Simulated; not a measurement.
The numbers below are computed, except where a source is named.
Q: Valence configurations of Es2+ (all share [Rn]). Code: a radial shooting solver on a logarithmic mesh with Libxc functionals. Model: Dirac Kohn-Sham, PBE, spin-unpolarised, spherical densities, point nucleus; open shells fill j = l - 1/2 first. Order these by energy: 5f9 6d1 7s1; 5f10 7p1; 5f10 7s1; 5f11; 5f10 6d1; 5f10.5 7p0.5; 5f9 6d1 7p1; 5f9 7p2; 5f8 6d1 7p2; 5f9 6d2.

A: From the lowest, in eV above it: 5f11 0.000; 5f10.5 7p0.5 3.840; 5f10 7s1 4.300; 5f10 6d1 5.639; 5f10 7p1 8.932; 5f9 6d1 7s1 13.303; 5f9 6d2 14.018; 5f9 6d1 7p1 18.178; 5f9 7p2 23.153; 5f8 6d1 7p2 36.320. NIST lists [Rn] 5f11 as the ground configuration; this level of theory agrees among the configurations tried. The energies are those of spherical spin-averaged densities, not of single terms.

Time and hardware: 10 timed runs behind this took 0.28 to 0.32 s of wall time each (median 0.3 s), on one thread (processor not recorded).
